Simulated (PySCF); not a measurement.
formaldehyde (CH2O), singlet, at a GFN2-xTB geometry; SCAN/aug-cc-pVDZ (PySCF).

A correct input:

PySCF was given this input:
```python
from pyscf import gto, scf, dft

mol = gto.Mole()
mol.atom = '''
O 
C  1 1.192081
H  2 1.103121 1 122.808875
H  2 1.103121 3 114.382251 1 180.000000
'''
mol.basis = 'aug-cc-pvdz'
mol.charge = 0
mol.spin = 0
mol.verbose = 3
mol.build()

mf = dft.RKS(mol)
mf.xc = 'scan'
mf.kernel()
mf.analyze()
```

It converges to -114.46760 Eh.

Edit:
```diff
 mf = dft.RKS(mol)
-mf.xc = 'scan'
+mf.xc = 'scaan'
 mf.kernel()
```

### Question
Predict the outcome of the edited job.

### Answer
The functional is misspelt as scaan. The run stops with an error: `KeyError: "LibXCFunctional: name 'SCAAN' not found."`.

Edit:
```diff
 mol.charge = 0
-mol.spin = 0
+mol.spin = 1
 mol.build()
```

### Question
What does the program do after this edit?

### Answer
spin was given the multiplicity 2S+1, but PySCF reads 2S. The run stops with an error: `RuntimeError: Electron number 16 and spin 1 are not consistent`.

Edit:
```diff
 H  2 1.103121 1 122.808875
-H  2 1.103121 3 114.382251 1 180.000000
+H  2 114.382251 3 1.103121 1 180.000000
 '''
```

### Question
What does the program do after this edit?

### Answer
Distance and angle are swapped in row 4. The run doesn't converge: `SCF not converged.`.

Edit:
```diff
 mf = dft.RKS(mol)
-mf.xc = 'scan'
+mf0 = mf
+mf = mf0.density_fit(auxbasis='def2-universal-jkfit')
+mf0.xc = 'scan'
 mf.kernel()
```

### Question
What does the program do after this edit?

### Answer
xc was set on the first object after density_fit() had made a second one. The run ends without an error, but with the wrong result: -113.60228 Eh against -114.46760 Eh for the correct input (543.0 kcal/mol). Signs: functional in use LDA,VWN in place of scan.
